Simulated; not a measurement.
**Nudged elastic band run: F$_{2}$H$_{5}$HfNO$_{2}$**

The input (input.yaml):

```yaml
crystal:
  periodic: [false, false, false]
  atoms:
    - { symbol: Hf, position_ang: [-0.012348, -0.230587, 0.270097] }
    - { symbol: O, position_ang: [-0.260751, 0.099851, 2.1923] }
    - { symbol: H, position_ang: [-0.798063, 0.68701, 2.726698] }
    - { symbol: F, position_ang: [1.70054, 0.226653, -0.5296] }
    - { symbol: F, position_ang: [-1.068724, 1.239275, -0.402952] }
    - { symbol: O, position_ang: [-0.998303, -1.737342, -0.495724] }
    - { symbol: H, position_ang: [-1.802945, -1.970762, -0.958834] }
    - { symbol: "N", position_ang: [1.378218, -2.005015, 1.177526] }
    - { symbol: H, position_ang: [1.033406, -2.925091, 0.904364] }
    - { symbol: H, position_ang: [2.348804, -1.933567, 0.871974] }
    - { symbol: H, position_ang: [1.366964, -1.957426, 2.196549] }
basis:
  gaussian: { orbitals: def2-SVP }
hamiltonian:
  xc: pbe0
neb:
  order_check: false
  images: 5
  f_tol: 0.05
  max_iterations: 32
  final_atoms:
    - { symbol: Hf, position_ang: [0.4031387, -0.49413113, 0.09532971] }
    - { symbol: O, position_ang: [-0.53975933, -0.29855593, 2.24416622] }
    - { symbol: H, position_ang: [-1.32362476, -0.84792469, 2.0601239] }
    - { symbol: F, position_ang: [0.52403123, -0.49820027, -1.82942769] }
    - { symbol: F, position_ang: [0.96461595, 1.32452759, 0.42732153] }
    - { symbol: O, position_ang: [-1.42526277, -1.3066809, 0.14109292] }
    - { symbol: H, position_ang: [-1.9781626, -1.55828472, -0.60323979] }
    - { symbol: "N", position_ang: [1.82257313, -1.80685708, 0.74011065] }
    - { symbol: H, position_ang: [1.74719348, -2.82156235, 0.75117128] }
    - { symbol: H, position_ang: [2.80007435, -1.56278052, 0.88893088] }
    - { symbol: H, position_ang: [-0.10801939, -0.636551, 3.03681839] }
  initial_path:
    images:
      - { positions_ang: [[-0.012348, -0.230587, 0.270097], [-0.260751, 0.099851, 2.1923], [-0.798063, 0.68701, 2.726698], [1.70054, 0.226653, -0.5296], [-1.068724, 1.239275, -0.402952], [-0.998303, -1.737342, -0.495724], [-1.802945, -1.970762, -0.958834], [1.378218, -2.005015, 1.177526], [1.033406, -2.925091, 0.904364], [2.348804, -1.933567, 0.871974], [1.366964, -1.957426, 2.196549]] }
      - { positions_ang: [[-0.00396038, -0.15300359, 0.17950628], [-0.17541889, 0.06715661, 2.26762034], [-0.83833343, 0.36717765, 2.7340281], [1.7618913, 0.14693796, -0.56886841], [-1.0132066, 1.36794814, -0.49109149], [-0.98902794, -1.71791536, -0.56328502], [-1.680077, -2.02760107, -0.61569933], [1.35256749, -2.00253066, 1.05130852], [0.97383333, -2.93631304, 0.86243392], [2.32988391, -1.91606803, 0.96704774], [1.16864621, -1.70278962, 2.12939733]] }
      - { positions_ang: [[0.00442724, -0.07542019, 0.08891556], [-0.09008678, 0.03446223, 2.34294068], [-0.87860386, 0.04734529, 2.7413582], [1.82324261, 0.06722292, -0.60813681], [-0.95768921, 1.49662128, -0.57923097], [-0.97975289, -1.69848871, -0.63084603], [-1.55720899, -2.08444013, -0.27256467], [1.32691699, -2.00004632, 0.92509104], [0.91426066, -2.94753507, 0.82050385], [2.31096382, -1.89856906, 1.06212148], [0.97032842, -1.44815325, 2.06224567]] }
      - { positions_ang: [[0.01281486, 0.00216322, -0.00167516], [-0.00475467, 0.00176784, 2.41826102], [-0.91887429, -0.27248706, 2.7486883], [1.88459391, -0.01249212, -0.64740522], [-0.90217181, 1.62529442, -0.66737046], [-0.97047783, -1.67906207, -0.69840705], [-1.43434099, -2.1412792, 0.07057], [1.30126648, -1.99756198, 0.79887357], [0.85468799, -2.95875711, 0.77857377], [2.29204373, -1.88107008, 1.15719522], [0.77201063, -1.19351687, 1.995094]] }
      - { positions_ang: [[0.1429228, -0.16326823, 0.03065979], [-0.18308956, -0.09834008, 2.36022942], [-1.05379112, -0.4642996, 2.51916683], [1.43107302, -0.17439484, -1.04141271], [-0.27990923, 1.52503881, -0.30247313], [-1.12207281, -1.55493501, -0.41857373], [-1.61561486, -1.9469477, -0.15403326], [1.47503537, -1.93399368, 0.77928593], [1.15218982, -2.91302552, 0.76943961], [2.46138727, -1.77497356, 1.06777378], [0.47866729, -1.00786158, 2.34233547]] }
      - { positions_ang: [[0.27303075, -0.32869968, 0.06299475], [-0.36142444, -0.19844801, 2.30219782], [-1.18870794, -0.65611215, 2.28964537], [0.97755212, -0.33629756, -1.4354202], [0.34235336, 1.4247832, 0.0624242], [-1.27366779, -1.43080796, -0.1387404], [-1.79688873, -1.75261621, -0.37863653], [1.64880425, -1.87042538, 0.75969829], [1.44969165, -2.86729393, 0.76030544], [2.63073081, -1.66887704, 0.97835233], [0.18532395, -0.82220629, 2.68957693]] }
      - { positions_ang: [[0.4031387, -0.49413113, 0.09532971], [-0.53975933, -0.29855593, 2.24416622], [-1.32362476, -0.84792469, 2.0601239], [0.52403123, -0.49820027, -1.82942769], [0.96461595, 1.32452759, 0.42732153], [-1.42526277, -1.3066809, 0.14109292], [-1.9781626, -1.55828472, -0.60323979], [1.82257313, -1.80685708, 0.74011065], [1.74719348, -2.82156235, 0.75117128], [2.80007435, -1.56278052, 0.88893088], [-0.10801939, -0.636551, 3.03681839]] }
```

Command:

```bash
$ dft run input.yaml --threads 4 --pin off --max-ram 5120MiB --backend cpu --events-out ev --progress --plain --runs-dir out
```

Output, in part (warnings, iteration lines):

```
NEB end point (image 0): max|allowed force component| = 1.102e-2 eV/Å (the criterion of neb.relax_end_points is 1.000e-2)
NEB end point (image 6): max|allowed force component| = 1.835e-2 eV/Å (the criterion of neb.relax_end_points is 1.000e-2)
NEB iter   1: max|band force component| = 4.130e1 eV/Å  barrier→ = 9.2018 eV  barrier← = 8.2200 eV  Δτ_max = 0.2000 Å  (200 SCF iters)
NEB iter   2: max|band force component| = 5.481e0 eV/Å  barrier→ = 2.3378 eV  barrier← = 1.3561 eV  Δτ_max = 0.1994 Å  (169 SCF iters)
NEB iter   3: max|band force component| = 1.894e0 eV/Å  barrier→ = 1.6260 eV  barrier← = 0.6442 eV  Δτ_max = 0.2000 Å  (169 SCF iters)
NEB iter   4: max|band force component| = 1.675e0 eV/Å  barrier→ = 1.4328 eV  barrier← = 0.4511 eV  Δτ_max = 0.2000 Å  (156 SCF iters)
NEB iter   5: max|band force component| = 1.152e0 eV/Å  barrier→ = 1.2996 eV  barrier← = 0.3179 eV  Δτ_max = 0.1964 Å  (166 SCF iters)
NEB iter   6: max|band force component| = 8.521e-1 eV/Å  barrier→ = 1.1853 eV  barrier← = 0.2036 eV  Δτ_max = 0.1987 Å  (153 SCF iters)
NEB iter   7: max|band force component| = 7.286e-1 eV/Å  barrier→ = 1.1384 eV  barrier← = 0.1567 eV  Δτ_max = 0.1997 Å  (152 SCF iters)
NEB iter   8: max|band force component| = 6.968e-1 eV/Å  barrier→ = 1.1223 eV  barrier← = 0.1406 eV  Δτ_max = 0.1974 Å  (155 SCF iters)
NEB iter   9: max|band force component| = 6.515e-1 eV/Å  barrier→ = 1.1170 eV  barrier← = 0.1352 eV  Δτ_max = 0.1852 Å  (150 SCF iters)
NEB iter  10: max|band force component| = 5.426e-1 eV/Å  barrier→ = 1.1137 eV  barrier← = 0.1320 eV  Δτ_max = 0.1968 Å  (152 SCF iters)
NEB iter  11: max|band force component| = 3.746e-1 eV/Å  barrier→ = 1.0962 eV  barrier← = 0.1145 eV  CI = image 4  Δτ_max = 0.1837 Å  (149 SCF iters)
NEB iter  12: max|band force component| = 2.831e-1 eV/Å  barrier→ = 1.1173 eV  barrier← = 0.1356 eV  CI = image 4  Δτ_max = 0.0939 Å  (161 SCF iters)
NEB iter  13: max|band force component| = 1.598e-1 eV/Å  barrier→ = 1.1089 eV  barrier← = 0.1272 eV  CI = image 4  Δτ_max = 0.0940 Å  (151 SCF iters)
NEB iter  14: max|band force component| = 2.029e-1 eV/Å  barrier→ = 1.1117 eV  barrier← = 0.1299 eV  CI = image 4  Δτ_max = 0.0471 Å  (150 SCF iters)
NEB iter  15: max|band force component| = 1.294e-1 eV/Å  barrier→ = 1.1211 eV  barrier← = 0.1394 eV  CI = image 4  Δτ_max = 0.0471 Å  (152 SCF iters)
NEB iter  16: max|band force component| = 1.990e-1 eV/Å  barrier→ = 1.1393 eV  barrier← = 0.1575 eV  CI = image 4  Δτ_max = 0.0234 Å  (153 SCF iters)
NEB iter  17: max|band force component| = 1.495e-1 eV/Å  barrier→ = 1.1412 eV  barrier← = 0.1595 eV  CI = image 4  Δτ_max = 0.0235 Å  (158 SCF iters)
NEB iter  18: max|band force component| = 1.510e-1 eV/Å  barrier→ = 1.1438 eV  barrier← = 0.1621 eV  CI = image 4  Δτ_max = 0.0233 Å  (154 SCF iters)
NEB iter  19: max|band force component| = 1.538e-1 eV/Å  barrier→ = 1.1440 eV  barrier← = 0.1623 eV  CI = image 4  Δτ_max = 0.0464 Å  (157 SCF iters)
NEB iter  20: max|band force component| = 1.272e-1 eV/Å  barrier→ = 1.1404 eV  barrier← = 0.1586 eV  CI = image 4  Δτ_max = 0.0924 Å  (153 SCF iters)
NEB iter  21: max|band force component| = 1.499e-1 eV/Å  barrier→ = 1.1301 eV  barrier← = 0.1484 eV  CI = image 4  Δτ_max = 0.0943 Å  (154 SCF iters)
NEB iter  22: max|band force component| = 5.597e-1 eV/Å  barrier→ = 1.1337 eV  barrier← = 0.1520 eV  CI = image 4  Δτ_max = 0.0472 Å  (143 SCF iters)
NEB iter  23: max|band force component| = 7.077e-2 eV/Å  barrier→ = 1.1208 eV  barrier← = 0.1390 eV  CI = image 4  Δτ_max = 0.0927 Å  (154 SCF iters)
NEB iter  24: max|band force component| = 1.625e-1 eV/Å  barrier→ = 1.1110 eV  barrier← = 0.1293 eV  CI = image 4  Δτ_max = 0.0469 Å  (152 SCF iters)
NEB iter  25: max|band force component| = 8.345e-2 eV/Å  barrier→ = 1.1070 eV  barrier← = 0.1253 eV  CI = image 4  Δτ_max = 0.0595 Å  (152 SCF iters)
NEB iter  26: max|band force component| = 1.506e-1 eV/Å  barrier→ = 1.0997 eV  barrier← = 0.1179 eV  CI = image 4  Δτ_max = 0.0298 Å  (153 SCF iters)
NEB iter  27: max|band force component| = 1.092e-1 eV/Å  barrier→ = 1.0974 eV  barrier← = 0.1157 eV  CI = image 4  Δτ_max = 0.0596 Å  (149 SCF iters)
NEB iter  28: max|band force component| = 6.649e-2 eV/Å  barrier→ = 1.0939 eV  barrier← = 0.1122 eV  CI = image 4  Δτ_max = 0.0594 Å  (153 SCF iters)
NEB iter  29: max|band force component| = 1.341e-1 eV/Å  barrier→ = 1.0918 eV  barrier← = 0.1101 eV  CI = image 4  Δτ_max = 0.0298 Å  (145 SCF iters)
NEB iter  30: max|band force component| = 1.316e-1 eV/Å  barrier→ = 1.0900 eV  barrier← = 0.1083 eV  CI = image 4  Δτ_max = 0.0149 Å  (145 SCF iters)
NEB iter  31: max|band force component| = 9.411e-2 eV/Å  barrier→ = 1.0887 eV  barrier← = 0.1070 eV  CI = image 4  Δτ_max = 0.0298 Å  (149 SCF iters)
NEB iter  32: max|band force component| = 5.374e-2 eV/Å  barrier→ = 1.0899 eV  barrier← = 0.1081 eV  CI = image 4  Δτ_max = 0.0261 Å  (155 SCF iters)
Error: NEB band did not converge after 32 iterations: max|band force component| = 5.37e-2 eV/Å (threshold 5.0e-2); raise `neb.max_iterations` in a new run, which can start from the last band evaluated (`neb.initial_path`, with `crystal.atoms` and `neb.final_atoms` set to its first and last images), …
```

The run ended unconverged. The band didn't meet its force threshold, so its energies are provisional: the largest band force was still 0.05 eV/Å, and over the last iterations the top stayed at 1.09 eV. The orbitals stay closed-shell, which can raise the energy where a bond breaks towards radicals; this wasn't checked here.

Final band (atoms are numbered from 1 in the order of the input):

| image | path coordinate (Å) | energy (kcal/mol) | N8–H11 (Å) | O2–H11 (Å) |
| --- | --- | --- | --- | --- |
| 0 | 0.00 | 0.0 | 1.02 | 2.62 |
| 1 | 0.96 | 0.9 | 1.02 | 2.39 |
| 2 | 1.92 | 4.8 | 1.02 | 2.06 |
| 3 | 2.88 | 16.1 | 1.09 | 1.60 |
| 4 | 3.84 | 25.1 | 2.05 | 0.98 |
| 5 | 4.99 | 23.4 | 2.23 | 0.97 |
| 6 | 6.13 | 22.6 | 3.22 | 0.96 |

The run took 22 min on 4 threads of AMD EPYC 7571, with other jobs on the host, peak memory 0.38 GiB.
